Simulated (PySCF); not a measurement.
A species of formula C4H5ClGe has this rotational fingerprint, computed with PySCF, PBE0-D3(BJ)/def2-SVP geometry optimisation, gas phase:

```
Rotational constants : A = 4221, B = 1448, C = 1336 MHz
Dipole components    : |μa| = 2.26 D, |μb| = 0.00 D, |μc| = 0.66 D
Inertial defect      : -90.52 u·Å²
κ                    : -0.92
```

Problem. Which candidate fits, each taken in the one conformer that was computed?
A. `ClC1=[CH][GeH2][CH]=C1`
B. `[Cl][GeH]1[CH]=CC=[CH]1`
C. `Cl[C]1=CC=[CH][GeH2]1`

Solution. B. It is [Cl][GeH]1[CH]=CC=[CH]1, a near-prolate asymmetric top, point group Cs. The candidates at the same level (rigid rotor, commonest isotopes):

| SMILES | A (MHz) | B (MHz) | C (MHz) | μa (D) | μb (D) | μc (D) | Δ (u·Å²) | point group | rotor |
| --- | --- | --- | --- | --- | --- | --- | --- | --- | --- |
| [Cl][GeH]1[CH]=CC=[CH]1 | 4221 | 1448 | 1336 | 2.26 | 0.00 | 0.66 | -90.52 | Cs | near-prolate asymmetric top |
| Cl[C]1=CC=[CH][GeH2]1 | 3266 | 1496 | 1040 | 1.31 | 0.51 | 0.00 | -6.40 | Cs | asymmetric top |
| ClC1=[CH][GeH2][CH]=C1 | 5660 | 1014 | 869.4 | 1.31 | 0.40 | 0.00 | -6.36 | Cs | near-prolate asymmetric top |

`Cl[C]1=CC=[CH][GeH2]1` has A 23 % too low; `ClC1=[CH][GeH2][CH]=C1` has C 35 % too low. In the right answer the mirror of this Cs structure is the ac plane, so μb vanishes by symmetry (the 0.01 D computed is a residue). No structure here is proved a minimum.

Run times: 3 timed runs behind this (PBE0-D3(BJ)/def2-SVP geometry optimisation; inputs of 11 atoms) needed 39 s to 2.9 min of wall time each, on one thread of Arm Neoverse N1 or Arm Neoverse V1. The hosts were shared, so the times are rough.
